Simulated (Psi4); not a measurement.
OSn, charge -1, doublet, at a GFN2-xTB geometry (such geometries of metal compounds can be far from the true shape) (a state made from the parent by changing its charge; the spin is typed, not shown lowest) (core potentials on Sn) (a gas-phase anion, which may not be bound at this level).

Input for Psi4:
```
memory 2 GB

molecule mol {
-1 2
Sn   -0.000000   -0.000000   -0.266800
O     0.000000    0.000000    1.667501
}

set {
  basis def2-tzvpd
  reference uks
}

energy('pbe')
print_variables()
```

Predict the number of basis functions from PBE/def2-TZVPD run with Psi4.

96

What is the computed nuclear repulsion energy (PBE/def2-TZVPD)?

48.1493 Eh

What total energy does PBE/def2-TZVPD give?

-7877.8555 eV

What is the computed <S^2> (PBE/def2-TZVPD)?

0.753

A gas-phase anion may not be bound at this level; its values then depend on the basis.

These values belong to the state on which the SCF converged, which isn't shown to be the lowest.
